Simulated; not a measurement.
The numbers below are computed, except where a source is named.
The actinium ion Ac60+, 29 electrons, occupied as [Ar] 3d10 4s1.

Level of theory: scalar-relativistic Kohn-Sham, LDA (Slater exchange, VWN5 correlation), spin-polarised, spherical densities, finite nucleus; open shells are filled with parallel spins first (spin-orbit coupling, left out, can overturn this in heavy ions); Fermi nuclear charge, rms radius 5.6697 fm (a radial shooting solver on a logarithmic mesh with Libxc functionals).

Energy parts (Ry):
total: -45262.0907
kinetic: 53309.0542
electron-nucleus: -105145.6052
Hartree: 7155.4138
exchange-correlation: -580.9535

Orbitals (lengths in bohr, moments of r in powers of bohr; r(max) is where P^2 peaks):
| orbital | occ. | eigenvalue (Ry) | <r^2> | <1/r> | <r^4> | r(max) |
|---|---|---|---|---|---|---|
| 1s up | 1 | -8127.878 | 0.0002875 | 115.6 | 2.337e-07 | 0.008625 |
| 1s down | 1 | -8127.728 | 0.0002875 | 115.6 | 2.337e-07 | 0.008625 |
| 2s up | 1 | -1715.405 | 0.004295 | 27.29 | 0.00003217 | 0.05077 |
| 2s down | 1 | -1715.316 | 0.004295 | 27.29 | 0.00003217 | 0.05078 |
| 2p up | 3 | -1484.771 | 0.003767 | 23.21 | 0.00002821 | 0.04296 |
| 2p down | 3 | -1484.686 | 0.003767 | 23.21 | 0.00002821 | 0.04296 |
| 3s up | 1 | -611.9038 | 0.02656 | 10.30 | 0.001050 | 0.1421 |
| 3s down | 1 | -611.7632 | 0.02654 | 10.30 | 0.001048 | 0.1421 |
| 3p up | 3 | -546.5207 | 0.02773 | 9.146 | 0.001183 | 0.1434 |
| 3p down | 3 | -546.3681 | 0.02770 | 9.149 | 0.001180 | 0.1434 |
| 3d up | 5 | -489.6063 | 0.02263 | 8.520 | 0.0008681 | 0.1164 |
| 3d down | 5 | -489.4736 | 0.02261 | 8.523 | 0.0008656 | 0.1164 |
| 4s up | 1 | -305.8376 | 0.1003 | 5.121 | 0.01390 | 0.2971 |
| 4s down | 0 | -304.9221 | 0.1002 | 5.128 | 0.01387 | 0.2967 |
| 4p up | 0 | -280.8736 | 0.1082 | 4.681 | 0.01637 | 0.3086 |
| 4p down | 0 | -279.9395 | 0.1081 | 4.686 | 0.01635 | 0.3083 |
| 5s up | 0 | -183.0805 | 0.2734 | 3.072 | 0.09983 | 0.5153 |
| 5s down | 0 | -182.5747 | 0.2746 | 3.061 | 0.1006 | 0.5160 |

The highest occupied level is 4s up at -4161.1 eV. Spin moment in Bohr magnetons: 1. The electron density at the nucleus is 5.272e+06 e/bohr^3 (large components only). For comparison, the ionisation energy in NIST's Atomic Spectra Database is 4175 eV (semi-empirical). In exact Kohn-Sham theory the highest level is minus the ionisation energy, but local and semilocal functionals leave it too shallow, through self-interaction and a potential that decays too fast; potentials with the right tail come closer.

The calculation behind this took 0.13 s on one thread (processor not recorded).
